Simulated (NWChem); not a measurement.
C2H5AlClN; SMILES of its parts CC#N.[AlH2][Cl]

```xyz
10

Al     1.0520     0.9906    -0.0032
H      1.8267     0.9790    -1.3945
H      1.8451     1.0009     1.3776
Cl    -0.8221     2.0428     0.0004
C     -0.5653    -3.3486    -0.0059
C     -0.0551    -1.9966     0.0053
N      0.3489    -0.9186     0.0116
H     -1.6640    -3.3268    -0.0426
H     -0.2438    -3.8752     0.9042
H     -0.1840    -3.8819    -0.8885
```
Atoms are numbered in this order, from 1.

All runs: NWChem. Coordinates come from a PBE0/def2-SVP optimisation. Total energies compare along this basis series because the functional is fixed.

```
level             basis functions  energy (Ha)  highest occupied level (eV)  orbital gap (eV)  dipole (D)
----------------  ---------------  -----------  ---------------------------  ----------------  ----------
TPSS/pcseg-1                  103    -836.6866                        -6.24              4.14        9.20
TPSS/aug-pcseg-1              168    -836.6961                        -6.25              4.19        8.94
TPSS/pcseg-2                  228    -836.8225                        -6.22              4.12        9.06
TPSS/STO-3G                    38    -827.1508                          [?]               [?]         [?]
TPSS/def2-SVP                 103    -836.4221                        -6.04              4.04        8.93
```

Task: Fill in the missing entries.

Result: 
- TPSS/STO-3G, highest occupied level (eV): -3.15
- TPSS/STO-3G, orbital gap (eV): 3.48
- TPSS/STO-3G, dipole (D): 8.31
